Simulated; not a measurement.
Cn I, 112 electrons, occupied as [Rn] 5f14 6d10 7s2 (a chosen configuration; the ground configuration is not known). Calculated with a radial shooting solver on a logarithmic mesh with Libxc functionals: scalar-relativistic Kohn-Sham, RPBE, spin-polarised, spherical densities, point nucleus.

Normalised radial functions P(r) = r R(r), r in bohr:

r	7s
0.001546	0.0620
0.002112	0.0667
0.002885	0.0685
0.003941	0.0652
0.005385	0.0540
0.007298	0.0330
0.00997	0.0001
0.01362	-0.0414
0.01861	-0.0804
0.02542	-0.0958
0.03473	-0.0633
0.04707	0.0200
0.0643	0.1135
0.08784	0.1178
0.12	-0.0219
0.1639	-0.1727
0.224	-0.0906
0.3035	0.1735
0.4147	0.2080
0.5665	-0.1483
0.774	-0.3696
1.057	-0.0523
1.433	0.4727
1.958	0.7407
2.675	0.6324
3.654	0.3598
4.992	0.1431
6.819	0.0351

7s: eigenvalue -9.356 eV, 6 radial nodes at r = 0.00997, 0.0442, 0.116, 0.250, 0.507, 1.09 bohr, <r> = 2.44 bohr, 90 % of the charge inside 3.61 bohr.

Run time: the run behind this took 0.32 s on one thread (processor not recorded).
